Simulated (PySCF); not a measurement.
HFSi (SMILES F[SiH]), singlet, at a GFN2-xTB geometry; M062X/6-31G run with PySCF.

This input is right and runs as meant.

The PySCF input:
```python
from pyscf import gto, scf, dft

mol = gto.M(
    atom='''
Si
H  1 1.478661
F  1 1.640722 2 93.108575
''',
    basis='6-31g',
    charge=0,
    spin=0,
    verbose=5,
)

mf = dft.RKS(mol)
mf.xc = 'm062x'
mf.kernel()
```

It converges to -389.78718 Eh.

Edit:
```diff
 H  1 1.478661
-F  1 1.640722 2 93.108575
+F  1 1.640722 1 93.108575
 ''',
```

Problem. Predict the outcome of the edited job.

Solution. Row 3 names one atom for both the bond and the angle. The program stops before any SCF cycle: `numpy.linalg.LinAlgError: A singular matrix detected: slice(s) [0] are singular.`.

Edit:
```diff
 mf.xc = 'm062x'
-mf.kernel()
+mf.kernel
+print('E =', mf.e_tot)
```

Problem. Predict the outcome of the edited job.

Solution. mf.kernel was named but not called. No SCF is run; the script ends without an error and prints an energy of 0.

Edit:
```diff
 H  1 1.478661
-F  1 1.640722 2 93.108575
+F  1 1.640722 2 1.625051
 ''',
```

Problem. What does the program do after this edit?

Solution. The angle in row 3 of the Z-matrix is in radians. The run ends without an error, but with the wrong result: -376.77133 Eh against -389.78718 Eh for the correct input (13.02 Eh). Signs: nuclear repulsion 74.00 Eh in place of 47.75 Eh.

Edit:
```diff
 mf.xc = 'm062x'
+mf.grids.level = 0
 mf.kernel()
```

Problem. What does the program do after this edit?

Solution. grids.level = 0 is too coarse. The run ends without an error, but with the wrong result: -389.66909 Eh against -389.78718 Eh for the correct input (74.1 kcal/mol). Signs: electrons on the grid 24.001 in place of 24.000.
